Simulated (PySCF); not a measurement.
# Broadened absorption spectrum of ZnMe2(THF)2

Compound: ZnMe2(THF)2, C10H22O2Zn (singlet state).
SMILES: `[CH3][Zn]([CH3])(<-[O]1CCCC1)<-[O]1CCCC1`

Computed, not measured: TDDFT CAM-B3LYP/def2-SVPD, vertical, gas phase, core orbitals frozen in the response in PySCF. Isolated species at its PBE0-D3(BJ)/def2-SVP geometry, gas phase.

Computed states:

| state | E (eV) | f |
| --- | --- | --- |
| S1 | 5.95 | 0.146 |
| S2 | 6.40 | 0.0000 |
| S3 | 6.48 | 0.0027 |
| S4 | 6.76 | 0.0016 |
| S5 | 7.12 | 0.0002 |
| S6 | 7.29 | 0.020 |
| S7 | 7.31 | 0.0002 |
| S8 | 7.36 | 0.035 |
| S9 | 7.40 | 0.028 |
| S10 | 7.43 | 0.0076 |
| S11 | 7.46 | 0.0015 |
| S12 | 7.67 | 0.016 |
| S13 | 7.74 | 0.0014 |
| S14 | 7.75 | 0.064 |
| S15 | 7.89 | 0.029 |

Broadening: Gaussians 0.25 eV wide at half height, area fixed by f = 4.319×10⁻⁹ ∫ε dν̃. The width is an assumption, not a result. The curve ends short of the highest state used, and states not computed would add to its high-energy end.

(1) Give the broadened spectrum and its maxima.

(2) Coming from long wavelengths, where does ε first pass 100 L mol⁻¹ cm⁻¹?

(3) On this curve, what absorbance would a 10⁻³ mol/L sample give at 222 nm over a 1 cm path?

Answers

(1) 
```tsv
λ (nm)	ε (L mol⁻¹ cm⁻¹)
170.0	7546
171.5	4612
173.0	2136
174.5	766
176.0	223
177.4	76
178.9	64
180.4	108
181.9	160
183.4	186
184.9	182
186.4	177
187.9	204
189.4	256
190.9	292
192.4	277
193.9	216
195.4	150
196.9	148
198.4	338
199.9	977
201.4	2463
202.9	5129
204.4	8838
205.9	12690
207.4	15300
208.9	15603
210.4	13556
211.9	10102
213.4	6499
214.9	3632
216.4	1773
217.8	808
219.3	309
220.8	105
222.3	32
```

Maxima: 208 nm (5.95 eV), ε about 16000, made up of S1 (100%); 191 nm (6.48 eV), ε about 290, made up of S3 (98%); 184 nm (6.75 eV), ε about 190, made up of S4 (94%) (ε in L mol⁻¹ cm⁻¹; maxima over ε = 5, shares over 10%). At its high-energy end, 7.29 eV, the curve is still rising (ε about 7400, from S6, S8 and S9).

(2) At about 221 nm (5.61 eV), 0.34 eV below S1.

(3) 222 nm is 5.585 eV, where ε is about 41 L mol⁻¹ cm⁻¹, so A = ε c l ≈ 0.041 (Beer–Lambert, with the gas-phase spectrum and the assumed width).

On AMD EPYC 9R45, 2 threads, on a shared host, this took 3.2 min wall, 6.9 min CPU (grids of density and orbitals included) and 4.6 GiB of memory at its peak.
